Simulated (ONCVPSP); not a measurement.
## Transferability test, ONCV potential for americium (Am)

Am (Z = 95), optimised norm-conserving Vanderbilt (ONCV), made with ONCVPSP 4.0.1 (LDA (Perdew-Wang 92), scalar-relativistic). Core [Xe] 4f14 5d10 5f6, reference 6s2 6p6 6d2 7s1. Waves: 6s+7s: rc 2.60 bohr, ncon 3, nbas 6, qcut 4.9 1/bohr, 3 projectors, debl 1 Ha; 6p: rc 2.65 bohr, ncon 3, nbas 7, qcut 4.8 1/bohr, 2 projectors, debl 2.7 Ha; 6d: rc 3.10 bohr, ncon 5, nbas 8, qcut 3.5 1/bohr, 1 projector; f scattering state at 0.2 Ha: rc 3.40 bohr, ncon 4, nbas 7, qcut 2.9 1/bohr, 1 projector. Local part: polynomial inside 2.25 bohr (lpopt 5, dvloc0 4 Ha). Core correction: polynomial model core, fcfact 0.75.

Energies are relative to the spin-unpolarised reference configuration 6s2 6p6 6d2 7s1; without spin polarisation the order of configurations can differ from experiment. Not all tests gave a result: 1 of 4 tests not solved or not reliable.

```json
{"valence configuration": "6s2 6p6 6d1 7s2", "charge": "0", "ΔE all-electron (eV)": "-2.432", "error AE − PS (meV)": "-8.2"}
{"valence configuration": "6s2 6p6 6d1 7s1", "charge": "+1", "ΔE all-electron (eV)": "4.835", "error AE − PS (meV)": "-32"}
{"valence configuration": "6s2 6p6 6d1 7s0", "charge": "+2", "ΔE all-electron (eV)": "17.782", "error AE − PS (meV)": "-122"}
```

Levels in the configuration 6s2 6p6 6d1 7s2:

```
level  all-electron (eV)  pseudo (eV)
   6s            -54.261      -54.265
   6p            -25.482      -25.535
   6d             -2.265       -2.293
   7s             -4.626       -4.629
```

Note: no bound ghost flagged; GHOST(+) flagged for s at 135.3 eV.

Time and hardware: the ONCVPSP run behind this took 7.1 s of wall time on one thread (processor not recorded). Launch command: `oncvpsp.x < Am.dat > Am.out`.
